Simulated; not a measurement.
Compare A (`C=C(C)[SiH2]F`) with its isomer B (`C=C[SiH](C)F`).

Computed with an electronic-structure code on PBE0-D4/def2-TZVP structures; ΔE is electronic, products minus reactants. CCSD(T)/CBS adds triple-zeta CCSD(T) − MP2 to the extrapolated MP2 energy (def2 sets, frozen cores). Functionals use def2-TZVPP. B3LYP here is the variant with VWN-RPA as its local correlation; programs differ in this. One conformer a species, not always the lowest.

(1) Which isomer does CCSD(T)/CBS put lower? Give the gap. (Estimate.)

(2) Give E(B) − E(A) in kcal/mol with CCSD/def2-TZVPP, r2SCAN-D4, PBE0-D4, ωB97M-V, CCSD(T)/def2-TZVPP, MP2/def2-TZVPP, B3LYP. (An estimate is asked.)

Largest T1 diagnostic: 0.011.

Results:

(1) Computed: B, by 10.7 kcal/mol.

(2) Computed: CCSD/def2-TZVPP -10.4, r2SCAN-D4 -10.6, PBE0-D4 -10.2, ωB97M-V -11.0, CCSD(T)/def2-TZVPP -10.3, MP2/def2-TZVPP -10.2, B3LYP -10.5. None reverses the order clearly.

Wall times of runs on species here (12 atoms): PBE0-D4/def2-TZVPP single point (2 runs), 2.2 to 3.2 s each; PBE0-D4/def2-TZVP vibrational analysis, 3.5 min. They ran on 4 threads of Arm Neoverse V2 or Intel Xeon Platinum 8259CL. The hosts were shared, and the program was a development build.
